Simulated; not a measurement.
Reactions of CH7BO2Si, SMILES `OCOB[SiH3]`.

Isolated molecules relaxed with PBE0-D4/def2-TZVP; ΔE leaves out vibrations. CCSD(T)/CBS is the MP2 limit (def2-TZVPP, def2-QZVPP) plus CCSD(T) − MP2 in def2-TZVPP, frozen cores. This one scheme is used for every species. Functionals use def2-TZVPP. For Ga, Mg outer-core shells are correlated without core-valence functions, which leaves a few kJ/mol of doubt a bond. Scalar relativity is left out up to krypton. Each species was taken in one conformer, which may not be the lowest.

```
                                                           reaction  r2SCAN-D4 (kJ/mol)
                                   `OCOB[SiH3]` → `BOCO` + `[SiH2]`                 236
                                `OCOB[SiH3]` + CH₄ → `CBOCO` + SiH₄                 -27
                          `OCOB[SiH3]` + `BO` → `BOCO` + `OB[SiH3]`                   0
       `OCOB[SiH3]` + `[OH][Mg][OH]` → `[OH][Mg][O][SiH3]` + `BOCO`                -140
                `OCOB[SiH3]` + `CCB(O)O` → `CCB(O)O[SiH3]` + `BOCO`                -104
                                       `OCOB[SiH3]` → `C[SiH](O)BO`                -223
`OCOB[SiH3]` + `N=[C](O)[GaH2]` → `O/[C]([GaH2])=N/[SiH3]` + `BOCO`                 -86
                                `OCOB[SiH3]` + H₂O → `OBOCO` + SiH₄                -161
                            `OCOB[SiH3]` + H–F → `FCOB[SiH3]` + H₂O                   1
                                  `OCOB[SiH3]` + H₂ → `BOCO` + SiH₄                 -38
```

Question: Give the CCSD(T)/CBS values in the same order. (Estimate.)

Answer: the program gave: 212, -28, 0, -148, -111, -229, -87, -154, 6, -44 kJ/mol.

Largest T1 diagnostic: 0.015, for `O/[C]([GaH2])=N/[SiH3]`.

Wall-clock times of runs on species here (2 to 15 atoms): PBE0-D4/def2-TZVPP single point (20 runs), 0.05 to 22 s each on 2 to 4 threads, plus one NVIDIA H100 GPU for one of the runs; PBE0-D4/def2-TZVP vibrational analysis (17 runs), 0.15 s to 4.5 min each on 2 to 4 threads. They ran on various AMD EPYC, Arm Neoverse and Intel Xeon processors (where recorded). Some hosts and some GPUs were shared, and the program was a development build.
